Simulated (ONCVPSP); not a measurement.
Pa: one change to an ONCV potential, before and after

* Element: protactinium (Pa)
* Generator: ONCVPSP 4.0.1
* Type: optimised norm-conserving Vanderbilt (ONCV)
* Functional: LDA (Perdew-Wang 92)
* Relativity: fully relativistic
* Frozen core: [Xe] 4f14 5d10 6s2
* Valence charge: 11
* Reference configuration: 5f2 6p6 6d1 7s1.75 7p0.25
* Partial waves: 7s: rc 3.35 bohr, ncon 3, nbas 6, qcut 1.7 1/bohr, 1 projector; 6p+7p: rc 2.45 bohr, ncon 4, nbas 7, qcut 5 1/bohr, 2 projectors; 6d: rc 3.40 bohr, ncon 4, nbas 9, qcut 5.6 1/bohr, 3 projectors, debl 1.3 Ha; 5f: rc 1.25 bohr, ncon 4, nbas 8, qcut 9.4 1/bohr, 2 projectors, debl 3.4 Ha
* Local potential: polynomial inside 0.80 bohr (lpopt 5, dvloc0 2 Ha)
* Core correction: polynomial model core, fcfact 0.45

Open shells are filled in proportion to 2j + 1.

Change: f: nbas 7.

Cutoffs: the cutoffs (Ha) at which the residual kinetic energy of the hardest occupied pseudo-wave falls to 1 and 0.1 mHa per electron; they do not see the model core or the augmentation charge, which bear on the density cutoff. Errors are all-electron minus pseudo energies relative to the spin-unpolarised reference configuration.

Question: Predict the effect on cutoff, ghosts and configuration errors.

Answer: The potential gets neither clearly harder nor softer (59 Ha and 161 Ha → 66 Ha and 123 Ha); the bound ghosts move from d, f, p, s to d, p, s; the errors of the 4 common tests hardly move.

```tsv
quantity	base	changed
cutoff, loose	59 Ha	66 Ha
cutoff, tight	161 Ha	123 Ha
loose cutoff by channel	s 1.9 Ha, p 8.9 Ha, d 4.9 Ha, f 59 Ha	s 1.9 Ha, p 8.9 Ha, d 4.9 Ha, f 66 Ha
bound ghosts	s, p3/2, d5/2, p1/2, d3/2, f5/2	s, p3/2, d5/2, p1/2, d3/2
GHOST(+) flags under 300 eV	p3/2 at 116.4 eV	p3/2 at 116.4 eV
error for 5f2 6p6 6d1 7s2 7p0, meV [ΔE -0.76 eV]	-0.4	-0.4
error for 5f2 6p6 6d1 7s1 7p0, meV [ΔE 6.04 eV]	-3.3	-3.3
error for 5f2 6p6 6d1 7s0 7p0, meV [ΔE 18.15 eV]	-13	-13
error for 5f2 6p6 6d0 7s2 7p1, meV [ΔE 0.84 eV]	-13	-14
s: phases at 3.39 bohr within 0.05 rad from the reference energy up to (Ha; the scan ends near 5)	1.6	1.6
p3/2: phases at 2.49 bohr within 0.05 rad from the reference energy up to (Ha; the scan ends near 5)	3.6	3.6
p1/2: phases at 2.49 bohr within 0.05 rad from the reference energy up to (Ha; the scan ends near 5)	4.0	4.0
d5/2: phases at 3.46 bohr within 0.05 rad from the reference energy up to (Ha; the scan ends near 5)	to the end of the scan	to the end of the scan
d3/2: phases at 3.46 bohr within 0.05 rad from the reference energy up to (Ha; the scan ends near 5)	to the end of the scan	to the end of the scan
f7/2: phases at 1.27 bohr within 0.05 rad from the reference energy up to (Ha; the scan ends near 5)	to the end of the scan	to the end of the scan
f5/2: phases at 1.27 bohr within 0.05 rad from the reference energy up to (Ha; the scan ends near 5)	to the end of the scan	to the end of the scan
rms error of d²Exc/dni dnj with the model core, mHa	2.17	2.16
```

 A true bound ghost makes a file unfit for plane-wave use even where its test errors are small: the radial tests pick states by their node count and pass the ghost by.

Time and hardware: of two timed runs behind this, the shorter needed 9.5 s of wall time and the longer 9.7 s, on one thread (processor not recorded).
